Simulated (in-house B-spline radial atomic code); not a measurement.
Checks on a self-consistent run for Rn3+, [Xe] 4f14 5d10 6s1 6p3 10f1. Computed with a radial B-spline atomic code at the basis-set limit: Dirac-Hartree-Fock, average of configuration, Fermi nucleus of rms radius 5.6915 fm.

```json
{"orbital": "1s1/2", "q": "2", "ε (Eh)": "-3642.75421", "<1/r>": "109.17", "<r²>": "0.00031531", "small-component weight": "0.10894"}
{"orbital": "2s1/2", "q": "2", "ε (Eh)": "-670.43182", "<1/r>": "27.2406", "<r²>": "0.00469413", "small-component weight": "0.025369"}
{"orbital": "2p1/2", "q": "2", "ε (Eh)": "-643.96683", "<1/r>": "27.1498", "<r²>": "0.00328666", "small-component weight": "0.025439"}
{"orbital": "2p3/2", "q": "4", "ε (Eh)": "-542.73919", "<1/r>": "21.0719", "<r²>": "0.00445754", "small-component weight": "0.022064"}
{"orbital": "3s1/2", "q": "2", "ε (Eh)": "-168.45883", "<1/r>": "9.97968", "<r²>": "0.0303045", "small-component weight": "0.0086292"}
{"orbital": "3p1/2", "q": "2", "ε (Eh)": "-156.52472", "<1/r>": "9.876", "<r²>": "0.0274785", "small-component weight": "0.0085639"}
{"orbital": "3p3/2", "q": "4", "ε (Eh)": "-133.36135", "<1/r>": "8.28589", "<r²>": "0.0336745", "small-component weight": "0.0075917"}
{"orbital": "3d3/2", "q": "4", "ε (Eh)": "-114.19879", "<1/r>": "8.16772", "<r²>": "0.0255885", "small-component weight": "0.0074471"}
{"orbital": "3d5/2", "q": "6", "ε (Eh)": "-109.39084", "<1/r>": "7.82538", "<r²>": "0.0272583", "small-component weight": "0.0071907"}
{"orbital": "4s1/2", "q": "2", "ε (Eh)": "-42.93641", "<1/r>": "4.24111", "<r²>": "0.143315", "small-component weight": "0.003011"}
{"orbital": "4p1/2", "q": "2", "ε (Eh)": "-37.64457", "<1/r>": "4.13012", "<r²>": "0.144588", "small-component weight": "0.0029134"}
{"orbital": "4p3/2", "q": "4", "ε (Eh)": "-31.74573", "<1/r>": "3.6033", "<r²>": "0.172838", "small-component weight": "0.0025686"}
{"orbital": "4d3/2", "q": "4", "ε (Eh)": "-23.17491", "<1/r>": "3.4089", "<r²>": "0.176508", "small-component weight": "0.002356"}
{"orbital": "4d5/2", "q": "6", "ε (Eh)": "-22.06562", "<1/r>": "3.28979", "<r²>": "0.18608", "small-component weight": "0.002262"}
{"orbital": "5s1/2", "q": "2", "ε (Eh)": "-10.01221", "<1/r>": "1.78756", "<r²>": "0.673812", "small-component weight": "0.00084127"}
{"orbital": "5p1/2", "q": "2", "ε (Eh)": "-8.01541", "<1/r>": "1.677", "<r²>": "0.750741", "small-component weight": "0.00076085"}
{"orbital": "5p3/2", "q": "4", "ε (Eh)": "-6.77998", "<1/r>": "1.49133", "<r²>": "0.899491", "small-component weight": "0.00065288"}
{"orbital": "4f5/2", "q": "6", "ε (Eh)": "-10.82007", "<1/r>": "2.97658", "<r²>": "0.192101", "small-component weight": "0.0018977"}
{"orbital": "4f7/2", "q": "8", "ε (Eh)": "-10.55447", "<1/r>": "2.93165", "<r²>": "0.197368", "small-component weight": "0.0018592"}
{"orbital": "5d3/2", "q": "4", "ε (Eh)": "-3.78043", "<1/r>": "1.25863", "<r²>": "1.23325", "small-component weight": "0.0004847"}
{"orbital": "5d5/2", "q": "6", "ε (Eh)": "-3.60622", "<1/r>": "1.21445", "<r²>": "1.3097", "small-component weight": "0.00045727"}
{"orbital": "6s1/2", "q": "1", "ε (Eh)": "-2.48937", "<1/r>": "0.740525", "<r²>": "3.46305", "small-component weight": "0.00019151"}
{"orbital": "6p1/2", "q": "1", "ε (Eh)": "-1.90366", "<1/r>": "0.653039", "<r²>": "4.34913", "small-component weight": "0.00015139"}
{"orbital": "6p3/2", "q": "2", "ε (Eh)": "-1.70701", "<1/r>": "0.587396", "<r²>": "5.18946", "small-component weight": "0.00012632"}
{"orbital": "10f5/2", "q": "0.42857", "ε (Eh)": "-0.11224", "<1/r>": "0.0608583", "<r²>": "715.526", "small-component weight": "5.6897e-06"}
{"orbital": "10f7/2", "q": "0.57143", "ε (Eh)": "-0.11205", "<1/r>": "0.0606658", "<r²>": "718.097", "small-component weight": "5.6328e-06"}
```

Electron-electron repulsion V_ee = 8445.4561 hartree.

Question: What total energy follows from the eigenvalues?

Answer: The eigenvalues count the repulsion twice, so E = Σqε - V_ee = -15152.263 - 8445.456 = -23597.719 hartree; the run printed -23597.719.

Question: Does the Dirac virial theorem hold?

Answer: For a point nucleus E = -2c²Σq·w, with w the small-component weight. Here Σq·w = 0.62792 and c = 137.0360, so the ratio E/(-2c²Σq·w) is 1.000607; the finite nucleus accounts for the departure from 1.

Question: What diamagnetic shielding (Lamb formula) and susceptibility (Langevin formula) do the radii give?

Answer: σ = (α²/3)Σq<1/r> = 697.574/(3·137.036²) = 12382 ppm, and χ = -0.79199×10⁻⁶·Σq<r²> = -602.5×10⁻⁶ cm³/mol with Σq<r²> = 760.8 bohr². Both are non-relativistic formulas without the paramagnetism of open shells; for so heavy an element the full relativistic shielding is larger by tens of per cent and can be twice as large.

The run behind this needed 3.6 s of wall time on one thread (processor not recorded).
